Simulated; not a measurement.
Born–Oppenheimer molecular dynamics of C2H10AlClSi (15 atoms, charge 0, multiplicity 1). It starts from a rough guess of a transition structure, not a stationary point.

Computed with an electronic-structure code, UKS r2SCAN/STO-3G.

```json
{
 "ensemble": "NVE (velocity Verlet)",
 "time step": "0.5 fs",
 "steps asked": "92",
 "starting velocities drawn for": "600 K",
 "seed": "85271"
}
```

Frames 0.5 fs apart, positions in Å, forces in eV/Å.

Velocities at 35.0 fs (Å/ps):

```
Al -3.10 -13.95 4.72
Si 9.25 3.00 0.09
C -7.58 -8.17 -1.30
C 2.28 0.90 -4.14
H 44.45 96.45 15.45
Cl -3.92 6.23 -5.12
H -12.11 3.91 17.66
H -25.21 -12.94 13.50
H -13.70 27.64 42.22
H -2.90 32.39 65.69
H -13.40 30.36 -6.42
H -17.94 -6.35 2.07
H 36.96 -21.09 -18.53
H 10.62 17.82 -11.82
H 19.55 -10.73 -3.62
```

```xyz
15
Properties=species:S:1:pos:R:3:forces:R:3 time_fs=35.0 energy_less_start_eV=-1.038 T=1216
Al -0.576 -0.690 0.012 -2.62 6.44 -4.02
Si 2.044 0.529 0.757 4.32 2.72 0.36
C -0.564 -0.688 -1.878 -1.35 0.37 -0.41
C -1.632 0.684 0.811 1.15 0.48 0.79
H 1.821 -0.674 0.112 -0.46 -1.53 -0.80
Cl -0.213 -2.162 1.104 1.40 -6.16 4.20
H 1.062 1.492 0.505 -1.28 0.61 -0.23
H 2.295 0.426 2.186 -0.27 -0.28 -0.32
H 3.303 1.163 0.110 -1.72 -1.10 0.93
H -0.531 0.319 -2.398 0.61 -1.39 0.79
H 0.224 -1.383 -2.163 0.15 0.14 -1.11
H -1.562 -1.111 -2.199 1.17 0.09 0.24
H -1.625 1.604 0.212 -0.14 -0.13 -0.11
H -2.669 0.331 0.872 0.03 0.24 0.46
H -1.222 0.991 1.814 -1.00 -0.49 -0.76
15
Properties=species:S:1:pos:R:3:forces:R:3 time_fs=35.5 energy_less_start_eV=-0.886 T=1127
Al -0.578 -0.696 0.015 -2.78 6.79 -4.34
Si 2.048 0.531 0.757 4.11 4.17 1.34
C -0.567 -0.693 -1.879 -1.75 0.81 -0.06
C -1.631 0.685 0.809 1.49 0.30 0.83
H 1.843 -0.628 0.119 -0.71 -2.93 -1.55
Cl -0.215 -2.159 1.101 1.55 -6.53 4.49
H 1.054 1.494 0.513 -1.10 0.43 -0.21
H 2.282 0.420 2.192 -0.25 -0.28 -0.43
H 3.294 1.176 0.132 -1.50 -1.01 0.80
H -0.531 0.334 -2.364 0.54 -1.52 0.66
H 0.218 -1.368 -2.167 0.54 -0.21 -1.27
H -1.569 -1.114 -2.198 1.28 0.18 0.21
H -1.607 1.593 0.203 -0.17 0.06 -0.17
H -2.664 0.340 0.866 -0.22 0.18 0.48
H -1.213 0.985 1.812 -1.04 -0.44 -0.79
15
Properties=species:S:1:pos:R:3:forces:R:3 time_fs=36.0 energy_less_start_eV=-0.716 T=1028
Al -0.579 -0.702 0.016 -2.91 7.08 -4.64
Si 2.054 0.533 0.757 3.72 5.51 2.31
C -0.572 -0.696 -1.879 -2.00 1.15 0.32
C -1.629 0.685 0.807 1.75 0.11 0.78
H 1.863 -0.588 0.122 -0.92 -4.23 -2.30
Cl -0.217 -2.156 1.099 1.69 -6.87 4.77
H 1.044 1.498 0.521 -0.86 0.21 -0.18
H 2.268 0.412 2.198 -0.22 -0.29 -0.51
H 3.282 1.186 0.157 -1.18 -0.86 0.64
H -0.531 0.345 -2.329 0.45 -1.55 0.50
H 0.212 -1.353 -2.175 0.86 -0.49 -1.40
H -1.573 -1.117 -2.196 1.29 0.23 0.15
H -1.589 1.582 0.193 -0.19 0.24 -0.20
H -2.659 0.349 0.862 -0.45 0.12 0.48
H -1.207 0.978 1.807 -1.04 -0.35 -0.72
15
Properties=species:S:1:pos:R:3:forces:R:3 time_fs=36.5 energy_less_start_eV=-0.581 T=949
Al -0.582 -0.708 0.018 -3.01 7.31 -4.89
Si 2.059 0.535 0.758 3.12 6.45 3.12
C -0.576 -0.700 -1.880 -2.03 1.32 0.69
C -1.627 0.686 0.805 1.90 -0.08 0.64
H 1.881 -0.559 0.119 -1.05 -5.17 -2.89
Cl -0.218 -2.154 1.097 1.81 -7.16 5.01
H 1.032 1.502 0.529 -0.58 -0.03 -0.14
H 2.254 0.404 2.202 -0.19 -0.29 -0.57
H 3.266 1.194 0.182 -0.77 -0.65 0.44
H -0.529 0.352 -2.292 0.36 -1.49 0.30
H 0.209 -1.339 -2.186 1.07 -0.66 -1.45
H -1.575 -1.119 -2.194 1.19 0.25 0.06
H -1.572 1.572 0.182 -0.22 0.37 -0.22
H -2.655 0.359 0.859 -0.63 0.08 0.47
H -1.204 0.970 1.801 -0.98 -0.24 -0.58
15
Properties=species:S:1:pos:R:3:forces:R:3 time_fs=37.0 energy_less_start_eV=-0.530 T=919
Al -0.584 -0.713 0.019 -3.08 7.47 -5.10
Si 2.065 0.538 0.758 2.30 6.73 3.61
C -0.581 -0.703 -1.880 -1.79 1.30 1.02
C -1.625 0.687 0.804 1.92 -0.25 0.39
H 1.896 -0.542 0.110 -1.07 -5.50 -3.15
Cl -0.220 -2.153 1.096 1.91 -7.41 5.22
H 1.018 1.506 0.536 -0.30 -0.27 -0.11
H 2.240 0.395 2.205 -0.15 -0.30 -0.59
H 3.249 1.200 0.209 -0.27 -0.38 0.21
H -0.527 0.355 -2.255 0.26 -1.33 0.08
H 0.209 -1.327 -2.200 1.11 -0.71 -1.43
H -1.573 -1.120 -2.191 0.99 0.23 -0.06
H -1.555 1.563 0.172 -0.24 0.46 -0.20
H -2.653 0.369 0.857 -0.73 0.05 0.45
H -1.202 0.962 1.793 -0.87 -0.11 -0.34
15
Properties=species:S:1:pos:R:3:forces:R:3 time_fs=37.5 energy_less_start_eV=-0.576 T=945
Al -0.587 -0.717 0.019 -3.11 7.55 -5.25
Si 2.071 0.542 0.759 1.29 6.25 3.69
C -0.587 -0.707 -1.881 -1.29 1.09 1.28
C -1.622 0.687 0.802 1.80 -0.41 0.06
H 1.909 -0.538 0.093 -0.97 -5.13 -3.00
Cl -0.222 -2.152 1.095 1.99 -7.60 5.39
H 1.004 1.510 0.543 -0.02 -0.49 -0.09
H 2.225 0.386 2.206 -0.11 -0.31 -0.59
H 3.231 1.206 0.236 0.31 -0.05 -0.05
H -0.524 0.356 -2.218 0.16 -1.07 -0.16
H 0.211 -1.317 -2.218 0.98 -0.61 -1.31
H -1.570 -1.121 -2.189 0.69 0.18 -0.20
H -1.539 1.555 0.160 -0.26 0.50 -0.14
H -2.653 0.380 0.856 -0.75 0.05 0.41
H -1.203 0.953 1.784 -0.71 0.04 -0.04
15
Properties=species:S:1:pos:R:3:forces:R:3 time_fs=38.0 energy_less_start_eV=-0.685 T=1007
Al -0.590 -0.720 0.019 -3.11 7.54 -5.35
Si 2.077 0.546 0.761 0.16 5.12 3.38
C -0.593 -0.709 -1.881 -0.55 0.74 1.46
C -1.619 0.688 0.801 1.55 -0.54 -0.34
H 1.919 -0.547 0.069 -0.79 -4.19 -2.47
Cl -0.223 -2.151 1.094 2.05 -7.73 5.51
H 0.989 1.512 0.550 0.24 -0.69 -0.07
H 2.210 0.375 2.206 -0.07 -0.31 -0.55
H 3.214 1.211 0.263 0.94 0.32 -0.32
H -0.520 0.354 -2.180 0.06 -0.75 -0.40
H 0.215 -1.308 -2.239 0.68 -0.40 -1.11
H -1.564 -1.122 -2.187 0.32 0.11 -0.36
H -1.523 1.548 0.149 -0.28 0.50 -0.04
H -2.654 0.390 0.856 -0.68 0.07 0.35
H -1.206 0.945 1.776 -0.52 0.21 0.31
15
Properties=species:S:1:pos:R:3:forces:R:3 time_fs=38.5 energy_less_start_eV=-0.793 T=1070
Al -0.593 -0.723 0.019 -3.08 7.46 -5.38
Si 2.083 0.551 0.762 -0.97 3.61 2.81
C -0.598 -0.712 -1.881 0.32 0.30 1.55
C -1.616 0.688 0.799 1.21 -0.63 -0.77
H 1.928 -0.566 0.039 -0.56 -2.91 -1.72
Cl -0.224 -2.151 1.094 2.08 -7.80 5.59
H 0.976 1.513 0.557 0.47 -0.84 -0.06
H 2.194 0.364 2.205 -0.02 -0.33 -0.49
H 3.199 1.218 0.289 1.57 0.70 -0.58
H -0.516 0.350 -2.144 -0.03 -0.38 -0.63
H 0.221 -1.300 -2.263 0.27 -0.14 -0.83
H -1.558 -1.122 -2.187 -0.10 0.02 -0.53
H -1.508 1.543 0.137 -0.31 0.46 0.08
H -2.657 0.401 0.857 -0.53 0.10 0.28
H -1.209 0.937 1.768 -0.31 0.37 0.66
15
Properties=species:S:1:pos:R:3:forces:R:3 time_fs=39.0 energy_less_start_eV=-0.850 T=1103
Al -0.597 -0.725 0.018 -3.01 7.28 -5.35
Si 2.089 0.556 0.764 -1.99 2.02 2.10
C -0.604 -0.715 -1.880 1.23 -0.16 1.56
C -1.612 0.688 0.798 0.81 -0.68 -1.17
H 1.935 -0.591 0.005 -0.34 -1.56 -0.88
Cl -0.225 -2.152 1.094 2.09 -7.79 5.61
H 0.963 1.512 0.563 0.66 -0.94 -0.06
H 2.179 0.352 2.202 0.02 -0.34 -0.40
H 3.188 1.225 0.315 2.12 1.05 -0.79
H -0.513 0.345 -2.110 -0.12 0.01 -0.84
H 0.228 -1.292 -2.288 -0.17 0.14 -0.51
H -1.552 -1.122 -2.187 -0.53 -0.06 -0.69
H -1.493 1.538 0.126 -0.35 0.39 0.22
H -2.661 0.411 0.859 -0.32 0.15 0.20
H -1.214 0.929 1.762 -0.11 0.51 0.99
15
Properties=species:S:1:pos:R:3:forces:R:3 time_fs=39.5 energy_less_start_eV=-0.844 T=1101
Al -0.600 -0.727 0.016 -2.92 7.03 -5.25
Si 2.095 0.561 0.766 -2.79 0.58 1.35
C -0.610 -0.718 -1.879 2.07 -0.57 1.47
C -1.609 0.688 0.796 0.41 -0.69 -1.48
H 1.941 -0.620 -0.031 -0.15 -0.33 -0.10
Cl -0.226 -2.153 1.094 2.09 -7.72 5.59
H 0.952 1.508 0.569 0.80 -1.00 -0.07
H 2.164 0.340 2.199 0.07 -0.35 -0.30
H 3.182 1.236 0.338 2.53 1.32 -0.93
H -0.510 0.340 -2.077 -0.20 0.35 -1.01
H 0.234 -1.284 -2.315 -0.59 0.38 -0.17
H -1.548 -1.122 -2.189 -0.90 -0.13 -0.82
H -1.480 1.535 0.115 -0.38 0.32 0.37
H -2.666 0.422 0.861 -0.08 0.18 0.12
H -1.219 0.923 1.758 0.05 0.62 1.22
15
Properties=species:S:1:pos:R:3:forces:R:3 time_fs=40.0 energy_less_start_eV=-0.795 T=1073
Al -0.605 -0.727 0.014 -2.79 6.69 -5.10
Si 2.100 0.566 0.768 -3.28 -0.56 0.63
C -0.615 -0.721 -1.878 2.72 -0.89 1.31
C -1.605 0.688 0.794 0.04 -0.64 -1.64
H 1.947 -0.650 -0.068 0.00 0.69 0.58
Cl -0.227 -2.155 1.095 2.06 -7.59 5.51
H 0.943 1.502 0.576 0.90 -1.01 -0.08
H 2.149 0.326 2.194 0.11 -0.35 -0.19
H 3.182 1.249 0.358 2.71 1.46 -0.97
H -0.507 0.336 -2.047 -0.28 0.63 -1.16
H 0.239 -1.275 -2.342 -0.95 0.57 0.16
H -1.545 -1.123 -2.193 -1.17 -0.15 -0.91
H -1.467 1.532 0.104 -0.41 0.25 0.52
H -2.671 0.434 0.863 0.16 0.21 0.03
H -1.223 0.919 1.757 0.17 0.69 1.32
15
Properties=species:S:1:pos:R:3:forces:R:3 time_fs=40.5 energy_less_start_eV=-0.737 T=1040
Al -0.609 -0.728 0.012 -2.65 6.29 -4.89
Si 2.106 0.571 0.770 -3.43 -1.36 -0.04
C -0.619 -0.724 -1.877 3.14 -1.10 1.07
C -1.601 0.688 0.791 -0.25 -0.53 -1.61
H 1.953 -0.679 -0.103 0.12 1.49 1.11
Cl -0.227 -2.157 1.096 2.02 -7.39 5.39
H 0.935 1.494 0.582 0.95 -0.98 -0.11
H 2.134 0.312 2.190 0.16 -0.36 -0.09
H 3.189 1.266 0.377 2.63 1.43 -0.91
H -0.505 0.334 -2.019 -0.36 0.80 -1.27
H 0.242 -1.265 -2.369 -1.22 0.69 0.45
H -1.545 -1.124 -2.199 -1.28 -0.12 -0.94
H -1.456 1.530 0.096 -0.43 0.19 0.64
H -2.676 0.446 0.866 0.38 0.23 -0.06
H -1.228 0.916 1.759 0.23 0.72 1.25
```

Of the whole run (46 fs, mean temperature of the second half 1212 K): The conserved energy stayed within 0.42 meV per atom of its start (net change 0.13 meV per atom), so the integration is sound. The system heated up, since it started high on the potential surface and ran downhill. A run of 0.046 ps of so small a system gives no equilibrium averages. The orbitals stay closed-shell, which can raise the energy where a bond breaks towards radicals; this wasn't checked here. Limits of this set-up: minimal basis.

Run time: 16 min on 1 thread of Arm Neoverse V1 (shared host), peak memory 0.21 GiB.
